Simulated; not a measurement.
A set of 12 reactions (redistribution), with CCSD(T)/CBS values in kJ/mol:

| reaction | ΔE |
| --- | --- |
| `C[SiH2]N[SiH2]F` + `BCS` → `F[SiH2]N[SiH3]` + `CBCS` | -26.8 |
| `C[SiH2]B(C)C` + `[SiH3][CH2][GeH2][PH2]` → `C[SiH2][GeH2][PH2]` + `CB(C)C[SiH3]` | -68.4 |
| `C[Si](C)(F)BF` + `BOC` → `COBF` + `B[Si](C)(C)F` | -10.6 |
| `[SiH3][O][Mg][O][SiH3]` + `[NH2][Cd][NH2]` → `[NH2][Mg][O][SiH3]` + `[NH2][Cd][O][SiH3]` | 60.8 |
| `[SiH3][O][Mg][O][SiH3]` + `[NH2][Mg][F]` → `[F][Mg][O][SiH3]` + `[NH2][Mg][O][SiH3]` | 2.5 |
| `CO[SiH](N)Cl` + `CO[SiH](C)O` → `CO[SiH](Cl)OC` + `C[SiH](N)O` | 4.3 |
| `C[SiH2][SiH2]F` + `[SiH3]CB[AsH2]` → `C[SiH2][SiH2][AsH2]` + `FBC[SiH3]` | -35.9 |
| `C[O][SnH2][Se]C` + `[F][GaH][Br]` → `C[Se][GaH][F]` + `C[O][SnH2][Br]` | -9.4 |
| `O[Si]1(Br)CC1` + `Cl[SiH](Cl)[O][GeH3]` → `Cl[Si]1(Br)CC1` + `O[SiH](Cl)[O][GeH3]` | -9.1 |
| `[SiH3][SiH2]CS` + `BC(C)(F)[SiH3]` → `CC(F)([SiH3])[SiH3]` + `B[SiH2]CS` | 52.0 |
| `CC[SiH2][SnH3]` + `CS[SiH3]` → `CC[SiH2][SiH3]` + `C[S][SnH3]` | 26.9 |
| `C[SiH2][SiH2]F` + `C#C[O][AlH][CH3]` → `C#CO[SiH2]F` + `[CH3][AlH][SiH2]C` | 51.4 |

Computed with an electronic-structure code on PBE0-D4/def2-TZVP structures; ΔE is electronic, products minus reactants. CBS: MP2 limit from def2 TZ/QZ plus the TZ coupled-cluster correction, frozen cores. This one scheme is used for every species. Functionals use def2-TZVPP. B3LYP here is the variant with VWN-RPA as its local correlation; programs differ in this. def2 core potentials past Kr. For As, Br, Cd, Ga, Ge, Mg, Se, Sn outer-core shells are correlated without core-valence functions, which leaves a few kJ/mol of doubt a bond. Scalar relativity is left out up to krypton. Each species was taken in one conformer, which may not be the lowest. Close contacts that the SMILES don't draw, and that count in the energies: S···B 2.15 Å in `CBCS`.

Question: Give the mean, mean absolute and largest difference (level minus CCSD(T)/CBS, kJ/mol) for: PBE-D4, r2SCAN-D4, PBE0-D4, B3LYP-D4, ωB97X-V, B2PLYP, PBE, r2SCAN, PBE0, HF/def2-TZVPP, SCS-MP2/def2-TZVPP, CCSD(T)/def2-TZVPP, MP2/def2-QZVPP, SCS-MP2/def2-QZVPP. (Estimate.)

Answer: Computed: 
```json
{"level": "PBE-D4", "mean": "-0.8", "mean absolute": "6.5", "largest": "19.0"}
{"level": "r2SCAN-D4", "mean": "-0.9", "mean absolute": "4.5", "largest": "13.1"}
{"level": "PBE0-D4", "mean": "-1.2", "mean absolute": "4.6", "largest": "14.0"}
{"level": "B3LYP-D4", "mean": "-0.4", "mean absolute": "3.4", "largest": "7.7"}
{"level": "ωB97X-V", "mean": "-0.5", "mean absolute": "2.6", "largest": "-9.6"}
{"level": "B2PLYP", "mean": "-0.2", "mean absolute": "2.0", "largest": "-6.1"}
{"level": "PBE", "mean": "-0.6", "mean absolute": "6.4", "largest": "19.6"}
{"level": "r2SCAN", "mean": "-0.9", "mean absolute": "4.5", "largest": "13.3"}
{"level": "PBE0", "mean": "-1.0", "mean absolute": "4.4", "largest": "14.5"}
{"level": "HF/def2-TZVPP", "mean": "-1.4", "mean absolute": "6.7", "largest": "29.3"}
{"level": "SCS-MP2/def2-TZVPP", "mean": "-0.3", "mean absolute": "1.7", "largest": "-4.9"}
{"level": "CCSD(T)/def2-TZVPP", "mean": "-1.0", "mean absolute": "1.8", "largest": "-6.5"}
{"level": "MP2/def2-QZVPP", "mean": "0.5", "mean absolute": "2.0", "largest": "-5.7"}
{"level": "SCS-MP2/def2-QZVPP", "mean": "0.4", "mean absolute": "1.5", "largest": "-5.4"}
```

The largest T1 diagnostic in the set is 0.015, for `[NH2][Cd][O][SiH3]` (customary mark 0.02).

CCSD(T)/CBS is a level of theory with its own doubt, and the functionals carry their triple-zeta basis error, so these figures describe this set and don't rank the functionals.

Wall times of runs on species here (4 to 16 atoms): PBE-D4/def2-TZVPP single point (45 runs), 0.9 to 23 s each on 2 to 4 threads, plus one NVIDIA H100 GPU for 5 of the runs; r2SCAN-D4/def2-TZVPP single point (45 runs), 1.8 to 20 s each on 2 to 4 threads, plus one NVIDIA H100 GPU for 5 of the runs; wB97X-V/def2-TZVPP single point (45 runs), 2.3 to 39 s each on 2 to 4 threads, plus one NVIDIA H100 GPU for 5 of the runs; CCSD(T)/def2-QZVPP single point, 13 s on one NVIDIA H100 GPU, with 2 threads; PBE0-D4/def2-TZVP relaxation (45 runs), 6 s to 3 min each on 2 to 4 threads, plus one NVIDIA H100 GPU for 6 of the runs; CCSD(T)/def2-TZVPP single point (45 runs), 2 s to 19 min each on 2 to 4 threads, plus one NVIDIA H100 GPU for 6 of the runs. They ran on various AMD EPYC, Arm Neoverse and Intel Xeon processors (where recorded). Some hosts and some GPUs were shared with other jobs. The program was a development build.
